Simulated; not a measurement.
Ionisation ladder of tantalum, from Ta XLV to Ta LXVI. Each ion is in the ground configuration listed by NIST, and IE = E(next ion) - E(this ion). All-electron calculation, scalar-relativistic Kohn-Sham, PBE, spin-unpolarised, spherical densities, point nucleus. Program: a radial shooting solver on a logarithmic mesh with Libxc functionals.

Ta XLV: configuration [Ar] 3d10 4s1; E (hartree) -14290.6987; IE, Delta-SCF (eV) 2325.8; -e(HOMO) (eV) 2297.9; HOMO 4s; IE, NIST (eV) 2315; kind semi-emp.; error (eV) +11.1
Ta XLVI: configuration [Ar] 3d10; E (hartree) -14205.2280; IE, Delta-SCF (eV) 3922.0; -e(HOMO) (eV) 3860.9; HOMO 3d; IE, NIST (eV) 3899; kind exp.; error (eV) +23.3
Ta XLVII: configuration [Ar] 3d9; E (hartree) -14061.0960; IE, Delta-SCF (eV) 4049.2; -e(HOMO) (eV) 3987.3; HOMO 3d; IE, NIST (eV) 4014; kind theory; error (eV) +35.2
Ta XLVIII: configuration [Ar] 3d8; E (hartree) -13912.2901; IE, Delta-SCF (eV) 4177.9; -e(HOMO) (eV) 4115.3; HOMO 3d; IE, NIST (eV) 4143; kind theory; error (eV) +34.9
Ta XLIX: configuration [Ar] 3d7; E (hartree) -13758.7559; IE, Delta-SCF (eV) 4308.0; -e(HOMO) (eV) 4244.7; HOMO 3d; IE, NIST (eV) 4278; kind theory; error (eV) +30.0
Ta L: configuration [Ar] 3d6; E (hartree) -13600.4396; IE, Delta-SCF (eV) 4439.6; -e(HOMO) (eV) 4375.6; HOMO 3d; IE, NIST (eV) 4410; kind theory; error (eV) +29.6
Ta LI: configuration [Ar] 3d5; E (hartree) -13437.2881; IE, Delta-SCF (eV) 4572.6; -e(HOMO) (eV) 4507.9; HOMO 3d; IE, NIST (eV) 4537; kind theory; error (eV) +35.6
Ta LII: configuration [Ar] 3d4; E (hartree) -13269.2495; IE, Delta-SCF (eV) 4706.9; -e(HOMO) (eV) 4641.6; HOMO 3d; IE, NIST (eV) 4745; kind theory; error (eV) -38.1
Ta LIII: configuration [Ar] 3d3; E (hartree) -13096.2726; IE, Delta-SCF (eV) 4842.7; -e(HOMO) (eV) 4776.6; HOMO 3d; IE, NIST (eV) 4877; kind theory; error (eV) -34.3
Ta LIV: configuration [Ar] 3d2; E (hartree) -12918.3078; IE, Delta-SCF (eV) 4979.7; -e(HOMO) (eV) 4913.0; HOMO 3d; IE, NIST (eV) 5024; kind theory; error (eV) -44.3
Ta LV: configuration [Ar] 3d1; E (hartree) -12735.3066; IE, Delta-SCF (eV) 5118.0; -e(HOMO) (eV) 5050.7; HOMO 3d; IE, NIST (eV) 5159; kind theory; error (eV) -41.0
Ta LVI: configuration [Ar]; E (hartree) -12547.2226; IE, Delta-SCF (eV) 5641.3; -e(HOMO) (eV) 5582.7; HOMO 3p; IE, NIST (eV) 5537; kind theory; error (eV) +104.3
Ta LVII: configuration [Ne] 3s2 3p5; E (hartree) -12339.9087; IE, Delta-SCF (eV) 5765.1; -e(HOMO) (eV) 5706.1; HOMO 3p; IE, NIST (eV) 5655; kind theory; error (eV) +110.1
Ta LVIII: configuration [Ne] 3s2 3p4; E (hartree) -12128.0457; IE, Delta-SCF (eV) 5889.3; -e(HOMO) (eV) 5830.0; HOMO 3p; IE, NIST (eV) 5785; kind theory; error (eV) +104.3
Ta LIX: configuration [Ne] 3s2 3p3; E (hartree) -11911.6167; IE, Delta-SCF (eV) 6013.9; -e(HOMO) (eV) 5954.3; HOMO 3p; IE, NIST (eV) 5907; kind theory; error (eV) +106.9
Ta LX: configuration [Ne] 3s2 3p2; E (hartree) -11690.6098; IE, Delta-SCF (eV) 6138.6; -e(HOMO) (eV) 6078.8; HOMO 3p; IE, NIST (eV) 6364; kind theory; error (eV) -225.4
Ta LXI: configuration [Ne] 3s2 3p1; E (hartree) -11465.0202; IE, Delta-SCF (eV) 6263.2; -e(HOMO) (eV) 6203.3; HOMO 3p; IE, NIST (eV) 6502; kind theory; error (eV) -238.8
Ta LXII: configuration [Ne] 3s2; E (hartree) -11234.8533; IE, Delta-SCF (eV) 6796.8; -e(HOMO) (eV) 6738.6; HOMO 3s; IE, NIST (eV) 6769; kind theory; error (eV) +27.8
Ta LXIII: configuration [Ne] 3s1; E (hartree) -10985.0763; IE, Delta-SCF (eV) 6917.4; -e(HOMO) (eV) 6858.6; HOMO 3s; IE, NIST (eV) 6900; kind theory; error (eV) +17.4
Ta LXIV: configuration [Ne]; E (hartree) -10730.8661; IE, Delta-SCF (eV) 15540.7; -e(HOMO) (eV) 15378.0; HOMO 2p; IE, NIST (eV) 15137; kind theory; error (eV) +403.7
Ta LXV: configuration [He] 2s2 2p5; E (hartree) -10159.7570; IE, Delta-SCF (eV) 15881.4; -e(HOMO) (eV) 15717.3; HOMO 2p; IE, NIST (eV) 15461; kind theory; error (eV) +420.4
Ta LXVI: configuration [He] 2s2 2p4; E (hartree) -9576.1263; IE, Delta-SCF (eV) 16223.9; -e(HOMO) (eV) 16058.6; HOMO 2p; IE, NIST (eV) 15820; kind theory; error (eV) +403.9

Reference values: NIST Atomic Spectra Database (exp. = measured, semi-emp. = semi-empirical, theory = theoretical value adopted there). Errors are taken from the NIST values before rounding. The ionisation energy per charge of the ion left behind rises most, in proportion, at Ta LXIV ([Ne]), from 109.80 to 242.82 eV. Spin polarisation and multiplet splitting are left out, so open shells lie too high by an amount that depends on their filling. Spin-orbit splitting is averaged out at the scalar-relativistic level.

Beside tabulated values, note that spin-unpolarised runs miss the spin-polarisation part of the exchange energy of open shells.

Run times: 23 timed runs behind this needed 0.05 to 0.09 s of wall time each (median 0.08 s), on one thread (processor not recorded).
